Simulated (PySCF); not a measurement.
Compound: C6H8F3N.
Atom-mapped SMILES: `[CH3:1][CH2:2][CH2:3][C@@H:4]1[N:5]=[C:6]1[C:7]([F:8])([F:9])[F:10]`

Geometry (GFN2-xTB, Å), atoms numbered from 1 in this order:
```
atom  x, y, z in Å
C1    -2.4787    0.8436   -0.7071
C2    -1.0788    0.4938   -0.2216
C3    -0.7414   -0.9707   -0.4936
C4     0.6257   -1.3567    0.0181
N5     1.1636   -0.7041    1.2617
C6     1.6922   -0.3780    0.1698
C7     2.7382    0.4551   -0.4575
F8     3.3917    1.2274    0.4137
F9     3.6534   -0.3093   -1.0742
F10    2.2198    1.2688   -1.3915
H11   -3.2225    0.2353   -0.1978
H12   -2.6971    1.8900   -0.5105
H13   -2.5664    0.6701   -1.7771
H14   -1.0032    0.6812    0.8523
H15   -0.3502    1.1356   -0.7248
H16   -1.4838   -1.6116   -0.0125
H17   -0.7767   -1.1678   -1.5686
H18    0.9054   -2.3964   -0.1197
```

Definitions: NICS(0) = −σiso at the ring centroid; NICS(1) = −σiso and NICS(1)zz = −σzz at ±1 Å along the ring normal z. Level: GIAO PBE0/pcSseg-1 (PySCF, non-relativistic, gas phase) on the GFN2-xTB geometry, one conformer.

Ring bond lengths (Å), with Mayer bond orders in brackets: C4–N5 1.504 (0.92), N5–C6 1.256 (1.76), C6–C4 1.455 (0.95).

**Question.** Give the NICS values of each ring in ppm.

**Answer.** 
| ring | type | NICS(0) | NICS(1), two faces | NICS(1)zz, two faces | rms pucker (Å) | centre to ring atoms, mean (Å) |
| --- | --- | --- | --- | --- | --- | --- |
| C4–N5–C6 | 3-membered ring with N; formal bonds 1 double, 2 single | -29.7 | -8.6 / -9.4 | -18.7 / -21.3 | 0.00 | 0.81 |

**Question.** What do they say, and how far can they be read as aromaticity?

**Answer.** 
- C4–N5–C6: mean NICS(1)zz -20.0 ppm, shielded. C4 has four or more neighbours; no verdict on aromaticity is drawn. NICS(0) lies 21 ppm below the mean NICS(1).

**Question.** How shielded are the nuclei of the rings and their hydrogens (means over atoms taken as equivalent)?

**Answer.** 
```csv
atoms,environment,σ isotropic (ppm),"principal values of the symmetric part, first atom (ppm)"
C4,sp3 carbon bound to nitrogen,148.8,"87.2, 131.6, 227.7"
N5,C=N nitrogen,-111.4,"-460.0, -160.7, 286.3"
C6,C=N carbon,0.6,"-185.6, 48.8, 138.7"
H18,methine hydrogen,29.37,"23.3, 26.5, 38.3"
```

Time and hardware: the PBE0/pcSseg-1 NMR shielding run behind this (18 atoms in its input) took 36 s on one thread (processor not recorded).
